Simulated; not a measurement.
All-electron atom: W in [Xe] 4f14 5d4 6s1 7s1 (not the ground configuration). All-electron calculation, Dirac Kohn-Sham, LDA (Slater exchange, Perdew-Wang correlation), spin-unpolarised, spherical densities, finite nucleus; open shells are shared between the two j in proportion to 2j + 1; Fermi nuclear charge, rms radius 5.3658 fm. Program: a radial shooting solver on a logarithmic mesh with Libxc functionals.

Radial electron density D(r) = 4 pi r^2 rho(r):

| r (bohr) | D(r) (e/bohr) |
|---|---|
| 0.002198 | 24.74 |
| 0.0026 | 30.93 |
| 0.003076 | 38.26 |
| 0.003638 | 46.71 |
| 0.004304 | 56.18 |
| 0.005091 | 66.37 |
| 0.006023 | 76.81 |
| 0.007124 | 86.79 |
| 0.008428 | 95.38 |
| 0.00997 | 101.6 |
| 0.01179 | 104.7 |
| 0.01395 | 104.3 |
| 0.0165 | 101.0 |
| 0.01952 | 96.38 |
| 0.02309 | 93.12 |
| 0.02732 | 94.11 |
| 0.03232 | 101.1 |
| 0.03823 | 113.4 |
| 0.04522 | 126.6 |
| 0.05349 | 134.7 |
| 0.06328 | 132.8 |
| 0.07485 | 121.6 |
| 0.08855 | 109.1 |
| 0.1047 | 105.0 |
| 0.1239 | 112.5 |
| 0.1478 | 123.0 |
| 0.1748 | 120.2 |
| 0.2068 | 100.1 |
| 0.2446 | 75.39 |
| 0.2893 | 63.78 |
| 0.3422 | 68.53 |
| 0.4049 | 75.58 |
| 0.4789 | 70.89 |
| 0.5665 | 54.72 |
| 0.6702 | 37.08 |
| 0.7928 | 25.21 |
| 0.9378 | 18.95 |
| 1.109 | 14.86 |
| 1.312 | 10.94 |
| 1.552 | 7.278 |
| 1.836 | 4.525 |
| 2.172 | 2.793 |
| 2.57 | 1.747 |
| 3.04 | 1.051 |
| 3.596 | 0.5652 |
| 4.254 | 0.2726 |
| 5.032 | 0.1524 |
| 5.952 | 0.1403 |
| 7.041 | 0.1593 |
| 8.329 | 0.1552 |
| 9.853 | 0.1152 |
| 11.66 | 0.06219 |
| 13.79 | 0.02355 |
| 16.31 | 0.006045 |
| 19.29 | 0.001021 |
| 22.82 | 0.0001103 |

D(r) has 5 maxima, at r = 0.0126, 0.0566, 0.158, 0.418, 7.57 bohr, and minima at 0.0244, 0.101, 0.296, 5.58 bohr, inside which lie 2.02, 11.08, 29.97, 73.08 electrons.

The calculation behind this took 0.2 s on one thread of Intel Xeon Platinum 8375C. The host was shared with other jobs.
